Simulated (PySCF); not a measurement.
A species of formula C7H12NPSi has this rotational fingerprint, computed with PBE0/pcSseg-1 in PySCF (dipole) on a GFN2-xTB geometry, gas phase:

| Property | Result |
| --- | --- |
| Rotational constants | A = 1950, B = 560.8, C = 508.1 MHz |
| Dipole components | \|μa\| = 0.83 D, \|μb\| = 1.50 D, \|μc\| = 0.00 D |
| Inertial defect | -165.86 u·Å² |
| κ | -0.93 |

Question: Which structure is it? (One computed conformer of each.)
A. `C[Si](C)(C)c1ccpcn1`
B. `C[Si](C)(C)c1cncpc1`
C. `[CH3:1][N:2]([SiH2:3][PH2:4])[c:5]1[cH:6][cH:7][cH:8][cH:9][cH:10]1` with C1–N2–Si3–P4 -152°, N2–Si3–P4–H -115° and 153°, C1–N2–C5–C6 27°
D. `C[Si](C)(C)c1cpccn1`
E. `C[Si](C)(C)C1=NC=CC=P1`

Answer: A. It is C[Si](C)(C)c1ccpcn1, a near-prolate asymmetric top, point group C1. The candidates at the same level (rigid rotor, commonest isotopes):

```json
{"SMILES": "C[Si](C)(C)c1ccpcn1", "A (MHz)": "1950", "B (MHz)": "560.8", "C (MHz)": "508.1", "μa (D)": "0.83", "μb (D)": "1.50", "μc (D)": "0.00", "Δ (u·Å²)": "-165.86", "point group": "C1", "rotor": "near-prolate asymmetric top"}
{"SMILES": "C[Si](C)(C)c1cpccn1", "A (MHz)": "1766", "B (MHz)": "605.7", "C (MHz)": "528.6", "μa (D)": "0.01", "μb (D)": "0.31", "μc (D)": "0.00", "Δ (u·Å²)": "-164.60", "point group": "Cs", "rotor": "asymmetric top"}
{"SMILES": "C[Si](C)(C)c1ncccp1", "A (MHz)": "1675", "B (MHz)": "685.6", "C (MHz)": "577.9", "μa (D)": "1.28", "μb (D)": "0.17", "μc (D)": "0.00", "Δ (u·Å²)": "-164.41", "point group": "Cs", "rotor": "asymmetric top"}
{"SMILES": "CN([SiH2]P)c1ccccc1", "A (MHz)": "1454", "B (MHz)": "755.4", "C (MHz)": "547.8", "μa (D)": "0.77", "μb (D)": "1.13", "μc (D)": "0.34", "Δ (u·Å²)": "-93.99", "point group": "C1", "rotor": "asymmetric top"}
{"SMILES": "C[Si](C)(C)c1cncpc1", "A (MHz)": "1759", "B (MHz)": "595.8", "C (MHz)": "521.4", "μa (D)": "2.33", "μb (D)": "0.85", "μc (D)": "0.00", "Δ (u·Å²)": "-166.25", "point group": "Cs", "rotor": "asymmetric top"}
```

`C[Si](C)(C)c1cncpc1` has A 10 % too low; `C[Si](C)(C)c1ncccp1` has B 22 % too high; `C[Si](C)(C)c1cpccn1` has A 9 % too low; `CN([SiH2]P)c1ccccc1` has B 35 % too high. No structure here is proved a minimum.

Time and hardware: 5 timed runs behind this (PBE0/pcSseg-1 NMR shielding; inputs of 22 atoms) needed 34 s to 2 min of wall time each (median 63 s), on one thread of various AMD EPYC, Arm Neoverse and Intel Xeon processors (where recorded). Some hosts were shared, so the times are rough.
